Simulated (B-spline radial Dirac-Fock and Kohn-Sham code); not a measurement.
The computed values come from a radial B-spline solver: ΔSCF Dirac-Fock with Breit, self-energy and vacuum polarisation, finite nucleus, configuration average. Free atoms and ions in their tabulated ground configurations, energies from the vacuum level.

**Question.** Order these levels by binding energy, lowest first.
A. Ac⁶⁺ 5d3/2
B. P³⁺ 2s
C. Yb 4d5/2
D. Gd⁶⁺ 4d3/2
E. Cs³⁺ 4s
F. Nd²⁺ 4p3/2

**Answer.** A (156.7 eV), C (190.2 eV), B (240.3 eV), D (248.0 eV), F (254.6 eV), E (278.2 eV).

**Question.** Order these levels by binding energy, lowest first.
A. Dy⁷⁺ 5s
B. Pb⁴⁺ 4f7/2
C. Pu⁺ 5s
D. At⁶⁺ 4f7/2
E. Br⁶⁺ 3d5/2
F. Sr⁺ 3p3/2

**Answer.** A (146.8 eV), E (170.4 eV), B (187.1 eV), D (280.5 eV), F (287.7 eV), C (366.5 eV).

**Question.** Order these levels by binding energy, lowest first.
A. Fl 6s
B. Co⁵⁺ 3p3/2
C. Ge⁴⁺ 3p3/2
D. Fr 4f7/2
E. Kr 3p1/2
F. Pa³⁺ 5s

**Answer.** B (162.5 eV), A (176.5 eV), C (184.7 eV), E (225.0 eV), D (257.8 eV), F (341.5 eV).

**Question.** Order these levels by binding energy, lowest first.
A. Yb²⁺ 3p3/2
B. Cs 3s
C. Md⁵⁺ 4d3/2
D. Cu²⁺ 2p1/2
E. Db 4p1/2
F. Md²⁺ 4d3/2

**Answer.** D (989.3 eV), F (1129.5 eV), C (1189.5 eV), B (1226.5 eV), A (1969.9 eV), E (2140.1 eV).

**Question.** Order these levels by binding energy, lowest first.
A. S³⁺ 1s
B. Re³⁺ 3p1/2
C. Bk³⁺ 3d5/2
D. Hs⁺ 4p1/2
E. In³⁺ 2p1/2
F. Os 3d5/2

**Answer.** F (1972.1 eV), D (2415.3 eV), A (2528.3 eV), B (2727.3 eV), E (3979.0 eV), C (4165.6 eV).
